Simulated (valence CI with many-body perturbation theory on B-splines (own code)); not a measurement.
## Forbidden lines of Mc XIII

Method: configuration interaction combined with many-body perturbation theory (CI+MBPT): three valence electrons over a frozen Dirac-Fock core [Rn] 5f14, a basis of 9 s, 9 p, 10 d, 8 f, 5 g, 3 h, 1 i functions for each j, with the one-electron correlation potential Σ1, the two-electron term Σ2, the three-electron term Σ3, Breit, model QED; selected CI, second order for the rest, scaled by the run's own slope (own B-spline code, finite nucleus).

No measured spectrum was set against this ion. As an estimate, terms of the open shell hold to 2 to 4 % of their energy, and close levels can change places. Core correlation moves these levels by up to 13000 cm⁻¹, and in measured spectra 5 to 20 % of such shifts remained as error; rates that hang on mixing are uncertain with them. The list stops below the first excitations out of the core. The start configuration was taken from a lighter ion of the sequence.

Lines 51 to 100 of 119 in falling wavelength, among levels below 366150 cm⁻¹, chosen from the decays that carry over 1 % of a level's rate. Wavelengths and rates use the calculated energies, so an error of 2000 cm⁻¹ moves a line at 124.9 nm by 2.5 % and its rate by three times that or more. Electric multipoles are in the length gauge, E1 and E2 with the static RPA response of the core. S is in atomic units (e²a₀⁴ for E2 and M2, e²a₀⁶ for E3), for M1 in squared Bohr magnetons. Weak lines are less certain than strong ones. Lines between different terms over intervals too small for the method are left out, as are lines whose strength nearly cancels.

Levels are named by their leading jj configuration (3d3/2^4 stands for four electrons in 3d with j = 3/2), which in mixed levels can hold well under half, so a name can repeat and another be missing. Letters in brackets count levels of one name in rising energy.

```tsv
λ vac (nm)	Upper	Lower	Type	A (s⁻¹)	S (a.u.)
124.9	(6d3/2 6d5/2^2) J=5/2 [b]	(6d3/2^2 6d5/2) J=5/2 [a]	M1	1.28e+02	5.53e-02
122.5	(6d3/2 6d5/2^2) J=7/2 [b]	(6d3/2^2 6d5/2) J=5/2 [a]	M1	1.26e+02	6.88e-02
121.1	(6d3/2^2 6d5/2) J=5/2 [b]	(6d3/2^3) J=3/2	M1	2.81e+02	1.11e-01
121.1	(6d3/2^2 6d5/2) J=5/2 [b]	(6d3/2^3) J=3/2	E2	2.43e+01	3.39e-01
114.8	(6d5/2^3) J=5/2	(6d3/2 6d5/2^2) J=7/2 [a]	M1	1.32e+03	4.44e-01
111.8	(6d3/2 6d5/2^2) J=3/2 [b]	(6d3/2^2 6d5/2) J=1/2	M1	5.97e+01	1.24e-02
111.2	(6d3/2 6d5/2^2) J=3/2 [b]	(6d3/2^2 6d5/2) J=7/2	E2	1.24e+02	7.52e-01
105.5	(6d3/2 6d5/2^2) J=3/2 [b]	(6d3/2^2 6d5/2) J=3/2	M1	4.68e+02	8.14e-02
98.99	(6d3/2 6d5/2^2) J=3/2 [b]	(6d3/2^2 6d5/2) J=5/2 [a]	M1	8.27e+02	1.19e-01
91.63	(6d5/2^3) J=5/2	(6d3/2^2 6d5/2) J=5/2 [b]	M1	9.07e+01	1.55e-02
78.60	(6d3/2 6d5/2^2) J=5/2 [b]	(6d3/2^3) J=3/2	E2	8.09e+01	1.30e-01
66.66	(6d3/2 6d5/2 7s) J=7/2 [a]	(6d3/2 6d5/2^2) J=11/2	E2	1.24e+03	1.16e+00
64.16	(6d3/2 6d5/2 7s) J=5/2 [a]	(6d3/2 6d5/2^2) J=5/2 [a]	E2	2.40e+03	1.40e+00
63.77	(6d3/2^2 7s) J=3/2	(6d3/2^2 6d5/2) J=1/2	E2	2.87e+03	1.08e+00
63.70	(6d3/2 6d5/2 7s) J=5/2 [b]	(6d3/2 6d5/2^2) J=7/2 [b]	E2	2.17e+03	1.22e+00
63.63	(6d3/2 6d5/2 7s) J=9/2	(6d3/2 6d5/2^2) J=7/2 [b]	E2	1.44e+03	1.34e+00
63.58	(6d3/2^2 7s) J=3/2	(6d3/2^2 6d5/2) J=7/2	E2	3.76e+03	1.39e+00
63.06	(6d3/2 6d5/2 7s) J=5/2 [b]	(6d3/2 6d5/2^2) J=5/2 [b]	E2	1.50e+03	8.03e-01
62.66	(6d3/2 6d5/2 7s) J=5/2 [a]	(6d3/2 6d5/2^2) J=1/2	E2	1.27e+03	6.58e-01
62.43	(6d3/2^2 7s) J=1/2	(6d3/2^2 6d5/2) J=5/2 [b]	E2	1.69e+04	2.86e+00
62.25	(6d3/2 6d5/2 7s) J=7/2 [a]	(6d3/2 6d5/2^2) J=9/2	E2	5.79e+03	3.87e+00
61.99	(6d3/2 6d5/2 7s) J=5/2 [a]	(6d3/2 6d5/2^2) J=3/2 [a]	E2	3.35e+03	1.64e+00
61.69	(6d3/2 6d5/2 7s) J=3/2 [a]	(6d3/2 6d5/2^2) J=5/2 [a]	E2	9.31e+03	2.97e+00
61.66	(6d3/2^2 7s) J=3/2	(6d3/2^2 6d5/2) J=3/2	E2	6.37e+03	2.03e+00
61.29	(6d3/2^2 7s) J=5/2	(6d3/2^2 6d5/2) J=9/2	E2	1.22e+04	5.66e+00
60.93	(6d3/2^2 7s) J=5/2	(6d3/2^2 6d5/2) J=7/2	E2	6.95e+03	3.13e+00
60.37	(6d3/2 6d5/2 7s) J=9/2	(6d3/2 6d5/2^2) J=11/2	E2	1.02e+04	7.28e+00
60.34	(6d3/2 6d5/2 7s) J=7/2 [a]	(6d3/2 6d5/2^2) J=7/2 [a]	E2	4.78e+03	2.73e+00
60.30	(6d3/2 6d5/2 7s) J=3/2 [a]	(6d3/2 6d5/2^2) J=1/2	E2	1.64e+03	4.66e-01
59.69	(6d3/2 6d5/2 7s) J=3/2 [a]	(6d3/2 6d5/2^2) J=3/2 [a]	E2	1.81e+03	4.90e-01
59.39	(6d3/2^2 7s) J=3/2	(6d3/2^2 6d5/2) J=5/2 [a]	E2	9.32e+03	2.46e+00
59.16	(6d3/2^2 7s) J=5/2	(6d3/2^2 6d5/2) J=3/2	E2	1.32e+03	5.13e-01
58.58	(6d3/2 6d5/2 7s) J=5/2 [a]	(6d3/2 6d5/2^2) J=7/2 [a]	E2	1.22e+04	4.50e+00
58.21	(6d3/2 6d5/2 7s) J=5/2 [b]	(6d3/2 6d5/2^2) J=3/2 [a]	E2	4.14e+03	1.48e+00
57.07	(6d3/2^2 7s) J=5/2	(6d3/2^2 6d5/2) J=5/2 [a]	E2	5.15e+03	1.67e+00
56.77	(6d3/2 6d5/2 7s) J=5/2 [b]	(6d3/2 6d5/2^2) J=9/2	E2	1.94e+04	6.13e+00
56.72	(6d3/2 6d5/2 7s) J=9/2	(6d3/2 6d5/2^2) J=9/2	E2	5.03e+03	2.64e+00
56.52	(6d3/2 6d5/2 7s) J=3/2 [a]	(6d3/2 6d5/2^2) J=7/2 [a]	E2	1.36e+03	2.81e-01
55.19	(6d3/2 6d5/2 7s) J=5/2 [b]	(6d3/2 6d5/2^2) J=7/2 [a]	E2	1.97e+03	5.41e-01
53.26	(6d3/2 6d5/2 7s) J=7/2 [a]	(6d3/2^2 6d5/2) J=5/2 [b]	E2	1.30e+03	3.98e-01
51.88	(6d3/2 6d5/2 7s) J=5/2 [a]	(6d3/2^2 6d5/2) J=5/2 [b]	E2	8.87e+02	1.79e-01
51.13	(6d3/2^2 7s) J=1/2	(6d3/2^2 6d5/2) J=5/2 [a]	E2	9.63e+03	6.01e-01
50.26	(6d3/2 6d5/2 7s) J=3/2 [a]	(6d3/2^2 6d5/2) J=5/2 [b]	E2	6.20e+03	7.10e-01
49.20	(6d3/2 6d5/2 7s) J=5/2 [b]	(6d3/2^2 6d5/2) J=5/2 [b]	E2	6.87e+03	1.06e+00
49.17	(6d3/2 6d5/2 7s) J=9/2	(6d3/2^2 6d5/2) J=5/2 [b]	E2	1.05e+04	2.69e+00
47.37	(6d3/2 6d5/2 7s) J=7/2 [a]	(6d3/2^2 6d5/2) J=9/2	E2	3.60e+03	6.14e-01
47.15	(6d3/2 6d5/2 7s) J=7/2 [a]	(6d3/2^2 6d5/2) J=7/2	E2	9.59e+03	1.60e+00
46.39	(6d3/2^2 7s) J=3/2	(6d3/2^3) J=3/2	E2	1.63e+04	1.25e+00
46.27	(6d3/2 6d5/2 7s) J=5/2 [a]	(6d3/2^2 6d5/2) J=9/2	E2	2.66e+04	3.02e+00
46.17	(6d3/2 6d5/2 7s) J=5/2 [a]	(6d3/2^2 6d5/2) J=1/2	E2	4.98e+03	5.59e-01
```

Timing: a run of the calculation behind this took 2.5 min on one thread of Intel Xeon at 2.3 GHz. The host was shared with other jobs.
